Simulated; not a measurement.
`F[C@@H]1CO[Si@H]1F`, charge 0, multiplicity 1.

Problem. Give a relaxed structure at PBE0-D4/def2-TZVP. (Estimate.)

Solution. Computed: 
```xyz
10

F    -1.686   -0.410    1.058
C    -0.794   -0.441    0.003
C     0.628   -0.850    0.426
O     1.388    0.336    0.076
Si    0.069    1.180   -0.446
F     0.135    1.554   -1.989
H    -1.217   -1.060   -0.790
H     1.028   -1.709   -0.117
H     0.678   -1.033    1.502
H    -0.229    2.433    0.277
```
This is one stationary point; other conformers may exist.

Wall-clock time of a run on this molecule (10 atoms): PBE0-D4/def2-TZVP relaxation, 20 s. It ran on 4 threads of Intel Xeon Platinum 8488C. The host was shared, so the time is rough. The program was a development build.
